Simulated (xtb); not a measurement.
C3H7Si, charge +1, triplet, at a GFN2-xTB geometry of the parent state (a state made from the parent by changing its charge; the spin is typed, not shown lowest); GFN1-xTB in xtb.

xtb was given this input:
```
$ xtb mol.xyz --gfn 1 --chrg 1 --uhf 2 --json

# file mol.xyz
11

C      0.11008184    -1.24403197     0.51600597
C      1.21992691    -0.18829585     0.21906911
Si    -0.09074557     1.02551324    -0.42536765
C     -1.16186206    -0.46789349     0.05310847
H      0.06694008    -1.50207124     1.56988077
H      0.25692331    -2.15790036    -0.05177896
H      1.96256275    -0.52504064    -0.50385796
H      1.77426284     0.12497761     1.10343330
H     -0.20921425     2.36432470    -0.98068674
H     -1.88910843    -0.30506467     0.84817330
H     -1.70080852    -0.95508291    -0.75911796
```

Output, abridged:

```
   ID    Z sym.   atoms
    1    6 C      1, 2, 4
    2   14 Si     3
    3    1 H      5-11

           -------------------------------------------------
          |                Calculation Setup                |
           -------------------------------------------------

molecular fragmentation (1/2 indicates fragments):
11111211211
# atoms in fragment 1/2:     9     2
 fragment masses (1/2) :       69.16        2.02
CMA distance (Bohr)    :   0.979
constraining FC (au)   :  0.0500

           -------------------------------------------------
          |                 G F N 1 - x T B                 |
           -------------------------------------------------

          ...................................................
          :                      SETUP                      :
          :.................................................:
          :  # basis functions                  36          :
          :  # atomic orbitals                  35          :
          :  # shells                           23          :
          :  # electrons                        22          :
          :  # halogen bonds                     0          :
          :  max. iterations                   250          :
          :  Hamiltonian                  GFN1-xTB          :
          :  restarted?                      false          :
          :  GBSA solvation                  false          :
          :  PC potential                    false          :
          :  electronic temp.          300.0000000     K    :
          :  accuracy                    1.0000000          :
          :  -> integral cutoff          0.2500000E+02      :
          :  -> integral neglect         0.1000000E-07      :
          :  -> SCF convergence          0.1000000E-05 Eh   :
          :  -> wf. convergence          0.2000000E-04 e    :
          :  Broyden damping             0.4000000          :
          :  net charge                          1          :
          :  unpaired electrons                  2          :
          ...................................................

 iter      E             dE          RMSdq      gap      omega  full diag
   1    -11.4109777 -0.114110E+02  0.817E+00    0.19       0.0  T
   2    -11.4301138 -0.191360E-01  0.437E+00    0.13       1.0  T
   3    -11.4216457  0.846805E-02  0.348E+00    0.21       1.0  T
   4    -11.4337429 -0.120972E-01  0.113E+00    0.10       1.0  T
[...]
         :: total energy             -11.286133579155 Eh    ::
[...]
                  HL-Gap            0.0008226 Eh            0.0224 eV
             Fermi-level           -0.5511051 Eh          -14.9963 eV

  Mulliken/CM5 charges         n(s)   n(p)   n(d)
     1C    -0.02806 -0.12764   1.040  2.988  0.000
     2C    -0.02452 -0.09333   1.073  2.952  0.000
     3Si    0.44303  0.25801   1.464  1.512  0.581
     4C    -0.02452 -0.09333   1.073  2.952  0.000
     5H     0.07878  0.13412   0.921  0.000  0.000
     6H     0.07878  0.13412   0.921  0.000  0.000
     7H     0.10936  0.16563   0.891  0.000  0.000
     8H     0.10936  0.16563   0.891  0.000  0.000
     9H     0.03910  0.12552   0.961  0.000  0.000
    10H     0.10936  0.16563   0.891  0.000  0.000
    11H     0.10936  0.16563   0.891  0.000  0.000

Wiberg/Mayer (AO) data.
largest (>0.10) Wiberg bond orders for each atom

 ---------------------------------------------------------------------------
     #   Z sym  total        # sym  WBO       # sym  WBO       # sym  WBO
 ---------------------------------------------------------------------------
     1   6 C    3.978 --     5 H    0.975     6 H    0.975     4 C    0.962
                             2 C    0.962     3 Si   0.102
     2   6 C    3.771 --     1 C    0.962     7 H    0.914     8 H    0.914
                             3 Si   0.774     4 C    0.140
     3  14 Si   2.720 --     9 H    0.845     2 C    0.774     4 C    0.774
                             1 C    0.102
     4   6 C    3.771 --     1 C    0.962    10 H    0.914    11 H    0.914
                             3 Si   0.774     2 C    0.140
     5   1 H    0.996 --     1 C    0.975
     6   1 H    0.996 --     1 C    0.975
     7   1 H    0.991 --     2 C    0.914
     8   1 H    0.991 --     2 C    0.914
     9   1 H    0.944 --     3 Si   0.845
    10   1 H    0.991 --     4 C    0.914
    11   1 H    0.991 --     4 C    0.914
 ---------------------------------------------------------------------------

Topologies differ in total number of bonds
Writing topology from bond orders to xtbtopo.mol

 dipole moment from electron density (au)
     X       Y       Z
  -0.0057   0.0639  -0.0265  total (Debye):    0.176

           -------------------------------------------------
          | TOTAL ENERGY              -11.286133579155 Eh   |
          | GRADIENT NORM               0.074613342314 Eh/α |
          | HOMO-LUMO GAP               0.022385051668 eV   |
           -------------------------------------------------

normal termination of xtb
```
